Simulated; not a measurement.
Yb III, 68 electrons, occupied as [Kr] 4d10 4f14 5s1 5p6 5f1 (not the ground configuration).

Calculated with a radial shooting solver on a logarithmic mesh with Libxc functionals: Dirac Kohn-Sham, BLYP, spin-unpolarised, spherical densities, finite nucleus; open shells fill j = l - 1/2 first; Fermi nuclear charge, rms radius 5.3108 fm.

Energy parts (eV):
total: -382917.02
kinetic: 425272.87
electron-nucleus: -949111.16
Hartree: 148941.49
exchange-correlation: -8020.22

Orbitals (lengths in bohr, moments of r in powers of bohr; <r^-3> diverges for s and p1/2; r(max) is where P^2 peaks):
orbital  occ.  eigenvalue (eV)   r(max)  <r^-3>       <r^4>
1s1/2       2        -61182.67  0.01237       -   7.559e-07
2s1/2       2        -10381.00  0.07077       -   0.0001156
2p1/2       2        -9904.777  0.05295       -  0.00007035
2p3/2       4        -8857.356  0.05938   13470  0.00009805
3s1/2       2        -2358.401   0.1997       -    0.004344
3p1/2       2        -2147.856   0.1874       -    0.003874
3p3/2       4        -1925.540   0.2007    2976    0.004959
3d3/2       4        -1566.537   0.1580   509.7    0.003442
3d5/2       6        -1517.950   0.1617   441.6    0.003713
4s1/2       2        -483.7067   0.4556       -      0.1057
4p1/2       2        -398.4839   0.4569       -      0.1179
4p3/2       4        -348.2092   0.4854   672.8      0.1518
4d3/2       4        -207.9315   0.4861   99.01      0.2084
4d5/2       6        -198.7887   0.4954   84.10      0.2264
5s1/2       1         -79.4194    1.067       -       3.812
5p1/2       2         -55.8633    1.159       -       6.244
5p3/2       4         -49.3283    1.245   85.99       8.412
4f5/2       6         -28.5075   0.4809   12.89       1.594
4f7/2       8         -27.1655   0.4864   12.26       1.777
5d3/2       0         -20.1956    1.681   5.871       45.15
6s1/2       0         -19.7564    2.713       -       146.2
5d5/2       0         -19.6681    1.724   4.916       49.38
5f5/2       1          -6.1035    5.029  0.1206        1962
5f7/2       0          -6.0913    5.046  0.1256        1983

The highest occupied level is 5f5/2 at -6.104 eV. The configuration is held as typed, so some empty levels lie below it. The electron density at the nucleus is 1.027e+06 e/bohr^3. The density falls to 0.001 e/bohr^3 at r = 3.82 bohr. Summed over all electrons, <r^2> = 68.47 bohr^2, which gives a Langevin (diamagnetic) susceptibility term of -54.2 x 10^-6 cm^3/mol.

The calculation behind this took 0.26 s on one thread (processor not recorded).
